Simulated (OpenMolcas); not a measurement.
Nb3+: moving the ligands

Nb3+ with 6 ligands (cyanide (C-bound)) in octahedral coordination (Oh) at 2.1 Å. A charge of +0.5 e stands 2.6 Å behind each ligand. Ligand basis ANO-RCC-VDZP.
```
Nb    0.0000    0.0000    0.0000
C     2.1000    0.0000    0.0000
N     3.2600    0.0000    0.0000
C     0.0000    2.1000    0.0000
N     0.0000    3.2600    0.0000
C    -2.1000    0.0000    0.0000
N    -3.2600    0.0000    0.0000
C     0.0000   -2.1000    0.0000
N     0.0000   -3.2600    0.0000
C     0.0000    0.0000    2.1000
N     0.0000    0.0000    3.2600
C     0.0000    0.0000   -2.1000
N     0.0000    0.0000   -3.2600
```

```
Program             : OpenMolcas
Method              : CASSCF
Basis               : ANO-RCC-VDZP [6s5p3d1f]
Scalar Hamiltonian  : DKH2, point nucleus
Active space        : 2 electrons in 5 orbitals (4d)
State averaging     : 2S+1 = 3 even, 10 roots; 2S+1 = 1 even, 15 roots
Spin-orbit coupling : state interaction with AMFI integrals over the reference wave functions
```

Runs around this geometry, states (labels of O, the rotations of Oh). Energies in cm-1 above the lowest state or level, χT in cm3 K/mol; under a threefold ground state the first gap can be a small split of the lowest multiplet, not the spin-orbit step.

```json
{"R (Å)": "2.04", "Ground state": "3T1", "First state of that spin": "3T2 60307", "First gap with spin-orbit (degeneracies)": "1.4 (2, 3)", "χT at 300 K": "0.683", "First state of another spin": "1T2 6000"}
{"R (Å)": "2.1", "Ground state": "3T1", "First state of that spin": "3T2 52803", "First gap with spin-orbit (degeneracies)": "2.8 (2, 3)", "χT at 300 K": "0.652", "First state of another spin": "1T2 6547"}
{"R (Å)": "2.21", "Ground state": "3T1", "First state of that spin": "3T2 41077", "First gap with spin-orbit (degeneracies)": "6.0 (2, 3)", "χT at 300 K": "0.597", "First state of another spin": "1T2 7473"}
```

Taking the first state of the same spin as R^-n, n = -ln(41077 / 60307) / ln(2.21 / 2.04) = 4.8 between the shortest and longest distance.

An orbital triplet at a regular site is open to Jahn-Teller coupling, which can distort the site and quench the lowest spin-orbit gaps and is left out. Without dynamic correlation the repulsion within the d shell is too large (B by tens of per cent), so at a given field states of lower spin stand too high. With metal d orbitals alone the field can be off either way by tens of per cent. Ligand-to-metal charge-transfer states are missing. With cyanide B can be far above the real value. With no ligand orbital active B as a rule stays too high, so bands that hang on it stand too high and its fall with covalency is understated. No π* orbital is active, which lowers the field, and the bond length is a model value, so 10Dq can be off either way by tens of per cent, and charge-transfer states below the high d-d states are missing. The least metal-like active orbital is 68 % on the metal (Löwdin) and no ligand orbital is active, so the numbers are rough (holds for R = 2.04). The least metal-like active orbital is 72 % on the metal (Löwdin) and no ligand orbital is active, so the numbers are rough (holds for R = 2.1). The least metal-like active orbital is 76 % on the metal (Löwdin) and no ligand orbital is active, so the numbers are rough (holds for R = 2.21). No measured value stands beside these numbers; the geometry was imposed, not optimised, and the real ion may take another.

Cost: 3 timed runs behind this (inputs of 13 atoms) took 57 to 69 s of wall time each, on one thread of Arm Neoverse V1. Launch command: `OMP_NUM_THREADS=1 MOLCAS_MEM=2457 MOLCAS_PROJECT=a pymolcas a.inp > a.log`. The hosts were shared with other jobs.
